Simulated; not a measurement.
Rf II, 103 electrons, occupied as [Rn] 5f14 6d1 7s2 (the NIST ground configuration). Calculated with a radial shooting solver on a logarithmic mesh with Libxc functionals: Dirac Kohn-Sham, LDA (Slater exchange, Perdew-Wang correlation), spin-unpolarised, spherical densities, point nucleus; open shells fill j = l - 1/2 first.

Unscreened Slater integrals over Kohn-Sham orbitals (hartree). Large and small components are both included. Empty in this configuration: 6d5/2.

integral,value
"F0(6d3/2,6d3/2)",0.38608
"F2(6d3/2,6d3/2)",0.19957
"F0(6d3/2,7s1/2)",0.32915
"G2(6d3/2,7s1/2)",0.12782
"F0(6d3/2,5f7/2)",0.49057
"F2(6d3/2,5f7/2)",0.14272
"G3(6d3/2,5f7/2)",0.054196
"G5(6d3/2,5f7/2)",0.041088
"F0(6d3/2,5f5/2)",0.49234
"F2(6d3/2,5f5/2)",0.13854
"G1(6d3/2,5f5/2)",0.063980
"G3(6d3/2,5f5/2)",0.049897
"F0(6d3/2,6d5/2)",0.37200
"F2(6d3/2,6d5/2)",0.19141
"G2(6d3/2,6d5/2)",0.19071
"G4(6d3/2,6d5/2)",0.12485
"F0(7s1/2,7s1/2)",0.29877
"F0(7s1/2,5f7/2)",0.37935
"G3(7s1/2,5f7/2)",0.018882
"F0(7s1/2,5f5/2)",0.38027
"G3(7s1/2,5f5/2)",0.017783
"F0(7s1/2,6d5/2)",0.32140
"G2(7s1/2,6d5/2)",0.13664
"F0(5f7/2,5f7/2)",0.94952
"F2(5f7/2,5f7/2)",0.47129
"F4(5f7/2,5f7/2)",0.30865
"F6(5f7/2,5f7/2)",0.22711
"F0(5f7/2,5f5/2)",0.96402
"F2(5f7/2,5f5/2)",0.47884
"F4(5f7/2,5f5/2)",0.31381
"G2(5f7/2,5f5/2)",0.47782
"G4(5f7/2,5f5/2)",0.31327
"G6(5f7/2,5f5/2)",0.23063
"F0(5f7/2,6d5/2)",0.46045
"F2(5f7/2,6d5/2)",0.12422
"F4(5f7/2,6d5/2)",0.060576
"G1(5f7/2,6d5/2)",0.056006
"G3(5f7/2,6d5/2)",0.043704
"G5(5f7/2,6d5/2)",0.033359
"F0(5f5/2,5f5/2)",0.97918
"F2(5f5/2,5f5/2)",0.48720
"F4(5f5/2,5f5/2)",0.31966
"F0(5f5/2,6d5/2)",0.46192
"F2(5f5/2,6d5/2)",0.12031
"F4(5f5/2,6d5/2)",0.057627
"G1(5f5/2,6d5/2)",0.050057
"G3(5f5/2,6d5/2)",0.040036
"G5(5f5/2,6d5/2)",0.030814
"F0(6d5/2,6d5/2)",0.35949
"F2(6d5/2,6d5/2)",0.18541
"F4(6d5/2,6d5/2)",0.12121

Timing: the calculation behind this took 0.31 s (wall time) on one thread (processor not recorded).
